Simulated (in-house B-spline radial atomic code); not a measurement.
RPA and G0W0 for Fl III (Fl2+), [Rn] 5f14 6d10 7s2, as one setting changes: the radius of a hard wall (bohr). Start: PBE0. A dash marks a level of low quasi-particle weight. Computed with a B-spline radial code for spherical atoms: all electrons, scalar-relativistic (spin-free one-electron X2C), finite nucleus, each spin shell either full or empty, empty states to l = 9 with an (l + 1/2)⁻⁴ tail; G0W0 by contour deformation at full frequency.

The configuration is carried over from the isoelectronic series.

Without the two-electron picture change, the correlation of inner shells comes somewhat too large for so heavy an element.

| radius of a hard wall (bohr) | mean-field level (eV) | G0W0 level (eV) | RPA correlation (Eh) |
| --- | --- | --- | --- |
| 2 | 61.72 | 7s 55.33 | -11.115 |
| 2.5 | 0.226 | 7s -5.552 | -11.027 |
| 3 | ? | ? | ? |
| 3.5 | ? | ? | ? |
| 4 | -29.814 | 7s -34.51 | -10.978 |
| 5 | -31.30 | 7s -35.73 | -10.968 |
| 6 | -31.50 | 7s -35.85 | -10.964 |
| 8 | -31.52 | 7s -35.86 | -10.961 |
| 12 | -31.52 | 7s -35.85 | -10.957 |

**Question.** What belongs in the row for 3.5?

**Answer.** mean-field level (eV): -27.030; G0W0 level (eV): 7s -31.98; RPA correlation (Eh): -10.987.

**Question.** What belongs in the row for 3?

**Answer.** mean-field level (eV): -19.764; G0W0 level (eV): 7s -25.074; RPA correlation (Eh): -11.

Time and hardware: 9 timed runs behind this took 9.4 to 13 s of wall time each (median 11 s), on one thread (processor not recorded).
